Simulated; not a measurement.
Coupled-cluster diagnostics for the cluster Ni₂O₂⁺.

Geometry of the doublet (r2SCAN-D4/def2-SVP):

```xyz
4

Ni    0.811    2.327   -0.571
Ni   -0.286   -0.822    0.206
O    -0.801   -2.291    0.548
O     0.276    0.787   -0.183
```

Correlated methods freeze 12 core orbitals; core or outer-core shells of Ni are correlated, in sets that lack core-valence functions. In CCSD on the charge 1 doublet the largest single amplitude is 0.21, so its Hartree–Fock determinant may place the open shell otherwise than the density functionals do. No other spin state of charge 1 was run. The geometry of the doublet was relaxed on an unsound state (⟨S²⟩ 2.47, where a pure state has 0.75). Another isomer (quartet) lies 0.26 eV lower at PBE0-D4/def2-TZVP; other spin states weren't run for this one.

**Question.** Estimate the CCSD(T) correlation energy, the shares of MP2 and (T), T1 and the reference's ⟨S²⟩ for: charge 1, doublet, own geometry in def2-SVP; and the rough time on 4 threads of Arm Neoverse V1 on a shared host.

**Answer.** 
```json
{"state": "charge 1, doublet, own geometry", "basis": "def2-SVP", "correlation (eV)": "-27.210", "MP2 share (%)": "93.4", "(T) share (%)": "3.7", "T1": "0.056", "⟨S²⟩ (pure)": "2.78 (0.75)", "wall time": "40 s", "remarks": "large T1 (0.056), spin-contaminated (⟨S²⟩ 2.78)"}
```
Customary marks for T1 are 0.02 (closed shells), 0.045 (open shells) and about 0.05 (3d metals). T1 exceeds 0.02 in 1 of 1 rows and 0.045 in 1; the higher it lies, the less the single-reference result can be trusted.
